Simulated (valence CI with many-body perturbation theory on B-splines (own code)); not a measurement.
# E1 transitions of Ds7+

Method: configuration interaction combined with many-body perturbation theory (CI+MBPT): three valence electrons over a frozen Dirac-Fock core [Rn] 5f14, radial functions for each j: 9 s, 9 p, 10 d, 8 f, 5 g, 3 h, 1 i, with the one-electron correlation potential Σ1, the two-electron term Σ2, the three-electron term Σ3, Breit, model QED; selected CI, second order for the rest, scaled by the run's own slope (own B-spline code, finite nucleus).

No measured levels were compared; by estimate terms of the open shell hold to 2 to 4 % of their energy, and close levels can change places; different configurations can be misplaced against each other by 1,000 to 8,000 cm⁻¹. Core correlation moves these levels by up to 17000 cm⁻¹, and in measured spectra 5 to 20 % of such shifts remained as error; rates that hang on mixing are uncertain with them. The list stops below the first excitations out of the core. The start configuration was taken from a lighter ion of the sequence.

Lines 151 to 200 of 229 in falling wavelength, among levels below 278080 cm⁻¹, chosen from the strongest by gf and those to the six lowest levels. Wavelengths and rates use the calculated energies, so an error of 2000 cm⁻¹ moves a line at 528.7 Å by 1.1 % and its rate by three times that or more. Electric multipoles are in the length gauge, E1 and E2 with the static RPA response of the core. Weak lines are less certain than strong ones. Lines between different terms over intervals too small for the method are left out, as are lines whose strength nearly cancels. The highest levels of a list are the least certain.

Levels are named by their leading jj configuration (3d3/2^4 stands for four electrons in 3d with j = 3/2), which in mixed levels can hold well under half, so a name can repeat and another be missing. Letters in brackets count levels of one name in rising energy.

```csv
λ vac (Å),Upper,Lower,A (s⁻¹),log gf,Branch %
528.7,(6d3/2 6d5/2 7p1/2) J=1/2,(6d3/2^2 6d5/2) J=1/2,1.30e+09,-0.96,17.6
527.8,(6d3/2^2 7p3/2) J=5/2,(6d3/2 6d5/2^2) J=7/2 [b],7.42e+07,-1.73,0.4
527.0,(6d3/2 6d5/2 7p1/2) J=5/2 [a],(6d3/2^2 6d5/2) J=5/2 [a],2.97e+09,-0.13,43.0
526.0,(6d3/2 6d5/2 7p1/2) J=9/2,(6d3/2^2 6d5/2) J=9/2,3.92e+09,0.21,65.5
524.4,(6d3/2 6d5/2 7p1/2) J=3/2 [a],(6d3/2^2 6d5/2) J=3/2,4.09e+08,-1.17,6.0
522.9,(6d5/2^2 7p1/2) J=1/2,(6d3/2 6d5/2^2) J=3/2 [b],4.19e+09,-0.46,44.8
522.7,(6d3/2^2 7p3/2) J=3/2,(6d3/2 6d5/2^2) J=5/2 [b],3.85e+08,-1.20,1.9
521.8,(6d3/2 6d5/2 7p1/2) J=9/2,(6d3/2^2 6d5/2) J=7/2,6.01e+08,-0.61,10.0
521.3,(6d3/2 7s 7p1/2) J=3/2,(6d3/2 6d5/2^2) J=3/2 [b],5.28e+08,-1.06,7.2
521.0,(6d5/2^2 7p1/2) J=7/2,(6d3/2 6d5/2^2) J=9/2,2.12e+09,-0.16,22.0
519.5,(6d3/2 6d5/2 7p1/2) J=5/2 [b],(6d3/2^2 6d5/2) J=7/2,4.60e+09,0.05,47.9
519.2,(6d3/2^2 7p3/2) J=5/2,(6d3/2 6d5/2^2) J=5/2 [b],8.64e+08,-0.68,4.2
518.3,(6d5/2^2 7p1/2) J=3/2,(6d3/2 6d5/2^2) J=1/2,2.19e+09,-0.45,23.1
518.3,(6d3/2 6d5/2 7p1/2) J=1/2,(6d3/2^2 6d5/2) J=3/2,4.49e+09,-0.44,60.5
517.2,(6d5/2^2 7p1/2) J=3/2,(6d3/2 6d5/2^2) J=3/2 [a],2.73e+09,-0.36,28.8
516.1,(6d3/2^2 7p3/2) J=7/2,(6d3/2 6d5/2^2) J=5/2 [b],1.09e+09,-0.46,5.1
515.1,(6d3/2 6d5/2 7p1/2) J=7/2 [b],(6d3/2^2 6d5/2) J=9/2,3.60e+09,0.06,36.0
514.6,(6d5/2^2 7p1/2) J=5/2,(6d3/2 6d5/2^2) J=3/2 [a],7.02e+08,-0.78,8.4
514.5,(6d5/2^2 7p1/2) J=9/2,(6d3/2 6d5/2^2) J=9/2,2.39e+09,-0.02,28.3
512.1,(6d3/2 6d5/2 7p1/2) J=5/2 [b],(6d3/2^2 6d5/2) J=3/2,5.78e+07,-1.87,0.6
511.9,(6d5/2^2 7p1/2) J=7/2,(6d3/2 6d5/2^2) J=7/2 [a],2.97e+09,-0.03,30.9
511.2,(6d3/2 6d5/2 7p1/2) J=3/2 [b],(6d3/2^2 6d5/2) J=1/2,5.40e+08,-1.07,5.7
511.0,(6d3/2 6d5/2 7p1/2) J=7/2 [b],(6d3/2^2 6d5/2) J=7/2,2.93e+09,-0.04,29.3
510.0,(6d3/2 6d5/2 7p1/2) J=3/2 [a],(6d3/2^2 6d5/2) J=5/2 [a],2.10e+09,-0.48,30.6
505.6,(6d5/2^2 7p1/2) J=9/2,(6d3/2 6d5/2^2) J=7/2 [a],4.15e+08,-0.80,4.9
501.5,(6d3/2 6d5/2 7p1/2) J=3/2 [b],(6d3/2^2 6d5/2) J=3/2,2.55e+09,-0.41,27.1
499.4,(6d3/2^2 7p3/2) J=3/2,(6d3/2 6d5/2^2) J=3/2 [a],4.13e+08,-1.21,2.0
499.3,(6d5/2^2 7p1/2) J=7/2,(6d3/2^2 6d5/2) J=5/2 [b],1.25e+08,-1.43,1.3
498.3,(6d3/2 6d5/2 7p1/2) J=5/2 [b],(6d3/2^2 6d5/2) J=5/2 [a],2.23e+09,-0.30,23.2
497.3,(6d5/2^2 7p1/2) J=5/2,(6d3/2 6d5/2^2) J=7/2 [a],1.86e+09,-0.38,22.1
497.3,(6d3/2^2 7p1/2) J=1/2,(6d3/2^3) J=3/2,6.26e+09,-0.33,79.8
496.2,(6d3/2^2 7p3/2) J=5/2,(6d3/2 6d5/2^2) J=3/2 [a],2.10e+08,-1.33,1.0
495.2,(6d3/2^2 7p3/2) J=1/2,(6d3/2 6d5/2^2) J=3/2 [a],3.40e+08,-1.60,1.6
490.6,(6d3/2 6d5/2 7p1/2) J=7/2 [b],(6d3/2^2 6d5/2) J=5/2 [a],5.56e+07,-1.79,0.6
488.3,(6d3/2 6d5/2 7p1/2) J=3/2 [b],(6d3/2^2 6d5/2) J=5/2 [a],2.03e+09,-0.54,21.5
485.3,(6d3/2^2 7p3/2) J=7/2,(6d3/2 6d5/2^2) J=9/2,1.75e+08,-1.31,0.8
485.0,(6d3/2 7s 7p1/2) J=3/2,(6d3/2 6d5/2^2) J=5/2 [b],1.86e+08,-1.58,2.5
480.1,(6d3/2^2 7p3/2) J=5/2,(6d3/2 6d5/2^2) J=7/2 [a],5.18e+08,-0.97,2.5
470.7,(6d3/2 6d5/2 7p1/2) J=5/2 [a],(6d3/2^3) J=3/2,4.47e+07,-2.05,0.6
469.1,(6d3/2^2 7p3/2) J=5/2,(6d3/2^2 6d5/2) J=5/2 [b],5.45e+08,-0.97,2.6
466.1,(6d5/2^2 7p1/2) J=1/2,(6d3/2 6d5/2^2) J=3/2 [a],2.36e+09,-0.81,25.2
464.8,(6d3/2 7s 7p1/2) J=3/2,(6d3/2 6d5/2^2) J=3/2 [a],3.10e+08,-1.40,4.2
461.1,(6d5/2^2 7p1/2) J=7/2,(6d3/2^2 6d5/2) J=9/2,2.04e+07,-2.28,0.2
457.8,(6d5/2^2 7p1/2) J=7/2,(6d3/2^2 6d5/2) J=7/2,8.43e+05,-3.67,0.0
457.0,(6d3/2 6d5/2 7p1/2) J=3/2 [a],(6d3/2^3) J=3/2,7.93e+07,-2.00,1.2
456.0,(6d5/2^2 7p1/2) J=9/2,(6d3/2^2 6d5/2) J=9/2,1.75e+08,-1.26,2.1
452.8,(6d5/2^2 7p1/2) J=9/2,(6d3/2^2 6d5/2) J=7/2,1.97e+08,-1.22,2.3
452.3,(6d3/2 6d5/2 7p1/2) J=1/2,(6d3/2^3) J=3/2,1.99e+08,-1.91,2.7
450.2,(6d5/2^2 7p1/2) J=3/2,(6d3/2^2 6d5/2) J=1/2,6.01e+07,-2.14,0.6
447.6,(6d3/2 6d5/2 7p1/2) J=5/2 [b],(6d3/2^3) J=3/2,2.99e+08,-1.27,3.1
```

Timing: the calculation behind this needed 3 min (wall time) on one thread of Intel Xeon at 2.3 GHz. The host was shared, so the time is rough.
